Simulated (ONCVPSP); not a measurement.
uranium (U): ONCV pseudisation with PBE, scalar-relativistic reference atom.

Input for ONCVPSP 4.0.1:

```
# ATOM AND REFERENCE CONFIGURATION
# atsym  z   nc   nv     iexc    psfile
  U 92.00   15    1        4      upf
#
#   n    l    f
    1    0    2.00
    2    0    2.00
    2    1    6.00
    3    0    2.00
    3    1    6.00
    3    2   10.00
    4    0    2.00
    4    1    6.00
    4    2   10.00
    4    3   14.00
    5    0    2.00
    5    1    6.00
    5    2   10.00
    6    0    2.00
    6    1    6.00
    5    3    3.00
#
# PSEUDOPOTENTIAL AND OPTIMIZATION
# lmax
    3
#
#   l,   rc,      ep,       ncon, nbas, qcut
    0    2.05    0.38    4    8    3.60
    1    2.30    0.47    4    9    3.40
    2    1.60    0.04    4    9    6.50
    3    2.05    0.00    4    9    8.60
#
# LOCAL POTENTIAL
# lloc, lpopt,  rc(5),   dvloc0
    4    5    1.00    2.00
#
# VANDERBILT-KLEINMAN-BYLANDER PROJECTORs
# l, nproj, debl
    0    2    2.70
    1    2    3.30
    2    2    2.10
    3    3    3.40
#
# MODEL CORE CHARGE
# icmod, fcfact, rcfact
    1    0.75    0.00
#
# LOG DERIVATIVE ANALYSIS
# epsh1, epsh2, depsh
   -2.00    5.00    0.02
#
# OUTPUT GRID
# rlmax, drl
    6.00    0.01
#
# TEST CONFIGURATIONS
# ncnf
    4
# nvcnf
#   n    l    f
    3
    5    3    3.00
    6    2    1.00
    7    0    2.00
#
    3
    5    3    3.00
    6    2    1.00
    7    0    1.00
#
    2
    5    3    3.00
    6    2    1.00
#
    3
    5    3    2.00
    6    2    2.00
    7    0    1.00
#
```

Command:

```bash
oncvpsp.x < U.dat > U.out
```

Resulting log (shortened: citation, most of the input echo, consistency checks and plot data are left out):

```
[... start of the log left out ...]
    5    0    2.00    -1.2234456E+01
    5    1    6.00    -8.4465754E+00
    5    2   10.00    -4.4692941E+00
    6    0    2.00    -2.5900185E+00
    6    1    6.00    -1.6724767E+00
    5    3    3.00    -9.4507868E-01

Reference configufation results
  iterations    22
  all-electron total energy (Ha)   -2.79777053D+04

Begin loop to  construct optimized pseudo wave functions
and semi-local pseudopoentials for all angular momenta

WARNING wellstate: moderately localized bound state found for n= 7 l=  0
WARNING scattering state with energy  0.05000000
WARNING will be used for the first projector

   Wellstate for l =  0  n =  8
     eigenvalue =   0.0500
     asymptotic potential =   0.5500
     half-point radius =  3.7381

   Wellstate for l =  0  n =  9
     eigenvalue =   2.7500
     asymptotic potential =   3.2500
     half-point radius =  3.1916

Calculating optimized projector #   1

 for l=   0

    Fraction of norm inside rc  0.053743
    Optimizing pswf for qcut=   3.61 a_B^-1,  ecut=   6.50 Ha

optimize: ERROR ps0norm > uunorm, code will stop
```

The run stopped because the continuity conditions at rc already need more norm inside rc than the all-electron wave has, so norm conservation cannot be met.

The run took about 0.52 s on one core of a shared server CPU.
